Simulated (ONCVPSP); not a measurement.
**Building the ONCV potential for At (Z = 85) (LDA (Perdew-Zunger), scalar-relativistic).**

```json
{
 "Element": "At",
 "Generator": "ONCVPSP 4.0.1",
 "Type": "optimised norm-conserving Vanderbilt (ONCV)",
 "Functional": "LDA (Perdew-Zunger)",
 "Relativity": "scalar-relativistic",
 "Frozen core": "[Kr] 4d10 4f14",
 "Valence charge": "25",
 "Reference configuration": "5s2 5p6 5d10 6s1.75 6p5.25",
 "Partial waves": "5s+6s: rc 1.45 bohr, ncon 4, nbas 9, qcut 10.1 1/bohr, 2 projectors; 5p+6p: rc 1.60 bohr, ncon 4, nbas 7, qcut 7.2 1/bohr, 2 projectors; 5d: rc 1.15 bohr, ncon 4, nbas 7, qcut 8.3 1/bohr, local",
 "Local potential": "the d channel",
 "Core correction": "Teter function, fcfact 5.75, rcfact 1.75"
}
```

All-electron outer shells of the reference configuration (LDA (Perdew-Zunger), scalar-relativistic, ld1.x):

| shell | level (eV) | outermost node (bohr) | outermost maximum (bohr) |
| --- | --- | --- | --- |
| 4d | -488.96 | 0.18 | 0.37 |
| 4f | -195.29 | – | 0.33 |
| 5s | -187.15 | 0.43 | 0.74 |
| 5p | -117.32 | 0.46 | 0.81 |
| 5d | -40.12 | 0.49 | 0.97 |
| 6s | -19.91 | 0.93 | 1.70 |
| 6p | -7.01 | 1.07 | 2.16 |

Calculated quality:

| Property | Result |
| --- | --- |
| Cutoffs needed | 35 Ha and 98 Ha (the cutoffs (Ha) at which the residual kinetic energy of the hardest occupied pseudo-wave falls to 1 and 0.1 mHa per electron) |
| Ghost test | no bound ghost flagged; no localised positive-energy state flagged |
| Largest excitation error | -42 meV (all-electron minus pseudo) for 5s2 5p6 5d9 6s2 6p6, out of 4 test configurations |
| rms error of d²Exc/dni dnj | 5.97 mHa without and 3.79 mHa with the model core |

Generation and tests took about 4.1 s on one core of a shared server CPU.
